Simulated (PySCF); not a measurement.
trans-Hf(NCMe)2Cl4, C4H6Cl4HfN2 (singlet state).
Structure used (PBE0-D3(BJ)/def2-SVP), in Å, numbered top down from 1:
```
atom  x, y, z in Å
Hf1    0.027    0.004    0.004
N2     0.024   -0.014    2.286
C3     0.006   -0.014    3.438
C4    -0.018   -0.014    4.881
H5     0.685   -0.767    5.262
H6    -1.033   -0.252    5.231
H7     0.270    0.980    5.253
N8     0.016    0.008   -2.279
C9     0.000    0.011   -3.430
C10   -0.023    0.011   -4.874
H11   -0.714    0.788   -5.231
H12   -0.361   -0.971   -5.236
H13    0.986    0.215   -5.258
Cl14   2.440    0.017   -0.016
Cl15  -2.388   -0.010   -0.001
Cl16   0.013    2.418    0.033
Cl17   0.040   -2.411   -0.001
```

The closed-shell ground state was solved at several levels (PySCF, density fitting, gas phase). Atoms past krypton carry effective core potentials; spin–orbit coupling is left out.

```csv
level,basis functions,total energy (Eh),HOMO (eV),LUMO (eV),gap (eV),dipole (D)
CAM-B3LYP/def2-SVPD,311,-2153.8213,-8.51,-0.96,7.55,0.16
B3LYP/pcSseg-1 (def2-TZVP on Hf),268,-2154.6864,-6.85,-2.12,4.73,0.16
```

(1) What might PBE0/pcSseg-1 (def2-TZVP on Hf) (268 basis functions) give for the same quantities?

(2) Over all these levels, which gives the widest orbital gap and which the narrowest?

(3) How far do the dipole and the HOMO energy spread over the levels?

## Answers

(1) Total energy -2153.6586 Eh, HOMO -7.16 eV, LUMO -1.95 eV, gap 5.21 eV, dipole 0.16 D.

(2) CAM-B3LYP/def2-SVPD (range-separated hybrid) has the widest, 7.55 eV, and B3LYP/pcSseg-1 (def2-TZVP on Hf) (global hybrid, 20 % exact exchange) the narrowest, 4.73 eV. Functional and basis both differ between the two, so the spread mixes both effects.

(3) The dipole runs from 0.16 to 0.16 D (mean 0.16 D) and the HOMO from -8.51 to -6.85 eV.

Wall time of the runs with 17 atoms in the input: B3LYP/pcSseg-1 Hf:def2-TZVP NMR shielding, 3.6 min; PBE0/pcSseg-1 Hf:def2-TZVP NMR shielding, 5.1 min; TDDFT CAM-B3LYP/def2-SVPD, 7.9 min. They ran on one thread of Intel Xeon at 2.5 GHz. This isn't a like-for-like benchmark. The hosts were shared with other jobs.
